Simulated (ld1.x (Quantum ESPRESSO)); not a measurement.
Scattering properties, PAW potential for La (Z = 57)

lanthanum (La), PAW, made with ld1.x (Quantum ESPRESSO) 7.5 (PBEsol, fully relativistic). Core [Kr] 4d10, reference 4f0 5s2 5p6 5d1 6s1.5 6p0.5. Waves: 5s (bound): rcut 2.30, rcutus 2.45 bohr; 6s (bound): rcut 2.30, rcutus 2.45 bohr; 5p (bound): rcut 3.05, rcutus 3.25 bohr; 6p (bound): rcut 3.05, rcutus 3.25 bohr; 5d (bound): rcut 2.35, rcutus 2.65 bohr; 5d channel at 2.65 Ry: rcut 2.35, rcutus 2.65 bohr; 4f (bound, empty): rcut 1.70, rcutus 1.95 bohr; 4f channel at 1.1 Ry: rcut 1.70, rcutus 1.95 bohr. Local part: all-electron potential smoothed inside 1.75 bohr (lloc = -1). Core correction: Bessel-smoothed model core inside 1.35 bohr. Augmentation charge: BESSEL, radius 1.30 bohr.

Open shells are filled in proportion to 2j + 1 (rel_dist='average').

The phase is arctan(r·u′/u) with u = r·R(r), unwrapped; energies in Ry, scanned from -5 to 5 Ry. A pole is an energy at which the radial function vanishes at the test radius. The pseudo phase is shifted by a multiple of π to meet the all-electron one at the reference energy, and phase errors are pseudo minus all-electron; the curves can meet again beyond the range given. Levels narrower than the energy grid can be missing from the lists of poles.

For each channel, where are the poles, and over which energies does the pseudopotential scatter like the atom?

```json
{"channel": "s", "radius (bohr)": "3.54", "reference energy (Ry)": "-0.30", "poles, all-electron": "-2.88, 1.40", "poles, pseudo": "-2.88, 1.42", "unbroken range about the reference energy with phases within 0.05 rad": "below 3.1", "phase error 1 Ry above the reference energy (rad)": "+0.001"}
{"channel": "p1/2", "radius (bohr)": "3.54", "reference energy (Ry)": "-0.13", "poles, all-electron": "-1.75, 2.17", "poles, pseudo": "-1.74, -1.40, 1.31", "unbroken range about the reference energy with phases within 0.05 rad": "-1.0 to 0.1", "phase error 1 Ry above the reference energy (rad)": "-0.189"}
{"channel": "p3/2", "radius (bohr)": "3.54", "reference energy (Ry)": "-0.11", "poles, all-electron": "-1.55, 2.37", "poles, pseudo": "-1.47, 1.35", "unbroken range about the reference energy with phases within 0.05 rad": "-1.2 to 0.2", "phase error 1 Ry above the reference energy (rad)": "-0.259"}
{"channel": "d3/2", "radius (bohr)": "3.54", "reference energy (Ry)": "-0.27", "poles, all-electron": "0.15, 3.96", "poles, pseudo": "0.15, 3.97", "unbroken range about the reference energy with phases within 0.05 rad": "the whole range", "phase error 1 Ry above the reference energy (rad)": "+0.001"}
{"channel": "d5/2", "radius (bohr)": "3.54", "reference energy (Ry)": "-0.25", "poles, all-electron": "0.18, 4.01", "poles, pseudo": "0.18, 4.02", "unbroken range about the reference energy with phases within 0.05 rad": "the whole range", "phase error 1 Ry above the reference energy (rad)": "+0.001"}
{"channel": "f5/2", "radius (bohr)": "3.54", "reference energy (Ry)": "-0.38", "poles, all-electron": "-0.35, 2.26", "poles, pseudo": "-0.35, 2.26", "unbroken range about the reference energy with phases within 0.05 rad": "below 3.8", "phase error 1 Ry above the reference energy (rad)": "+0.000"}
{"channel": "f7/2", "radius (bohr)": "3.54", "reference energy (Ry)": "-0.35", "poles, all-electron": "-0.33, 2.27", "poles, pseudo": "-0.33, 2.27", "unbroken range about the reference energy with phases within 0.05 rad": "below 3.9", "phase error 1 Ry above the reference energy (rad)": "-0.000"}
```

The ghost test of this file was not conclusive.

Phases in the p3/2 channel:

```tsv
E (Ry)	all-electron	pseudo
-5.00	1.436	1.439
-4.74	1.431	1.435
-4.48	1.427	1.431
-4.22	1.421	1.426
-3.96	1.415	1.421
-3.70	1.408	1.415
-3.44	1.400	1.408
-3.18	1.391	1.401
-2.92	1.379	1.391
-2.66	1.363	1.380
-2.40	1.341	1.364
-2.14	1.301	1.339
-1.88	1.180	1.267
-1.62	-1.370	-1.367
-1.36	-1.710	-1.827
-1.10	-1.780	-1.822
-0.84	-1.832	-1.856
-0.58	-1.892	-1.904
-0.32	-1.977	-1.980
-0.06	-2.122	-2.122
0.20	-2.429	-2.475
0.46	-3.151	-3.484
0.72	-3.955	-4.281
0.98	-4.315	-4.549
1.24	-4.477	-4.674
1.50	-4.567	-4.755
1.76	-4.626	-4.820
2.02	-4.668	-4.884
2.28	-4.702	-4.960
2.54	-4.730	-5.064
2.80	-4.757	-5.235
3.06	-4.783	-5.573
3.32	-4.812	-6.252
3.58	-4.845	-6.949
3.84	-4.886	-7.300
4.10	-4.946	-7.471
4.36	-5.042	-7.569
4.62	-5.236	-7.631
4.88	-5.760	-7.675
```

The calculation behind this took 3.5 s of wall time on one thread (processor not recorded).
